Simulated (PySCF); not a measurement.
## How methods differ on the ionisation energy of Es⁵⁷⁺

Es⁵⁷⁺ [Kr] 4d6 (5D) → Es⁵⁸⁺ [Kr] 4d5 (6S), as a difference of total energies. All numbers are calculated (PySCF 2.14, the spin-free X2C one-electron Hamiltonian (Gaussian nucleus), in an uncontracted even-tempered set (18 s from 8.6 bohr⁻², ratio 2.5; 14 p from 11 bohr⁻², ratio 2.5; 8 d from 11 bohr⁻², ratio 2.5; 4 f from 49 bohr⁻², ratio 2.7; 3 g from 74 bohr⁻², ratio 2.7)). Correlated levels: outer shells: [Ar] 3d10 frozen; virtual orbitals above 40 to 60 times the deepest correlated orbital energy dropped. The calculations carry no spin-orbit coupling.

```
                method  ionisation energy (eV)
                   UHF                  3639.2
                   LDA                  3643.0
                   PBE                  3643.2
                  PBE0                  3642.8
                r2SCAN                  3641.9
    MP2 (outer shells)                  3639.5
SCS-MP2 (outer shells)                  3639.7
```

Spin-orbit coupling is strong in these open shells (close to jj coupling). The scalar numbers leave it out and a first-order estimate fails, so it can dominate the gap to the real levels.

Breit and QED terms and the two-electron picture change are absent.

For comparison: 3616 ± 6 eV (theoretical estimate listed by NIST; NIST Atomic Spectra Database, ionization energies).
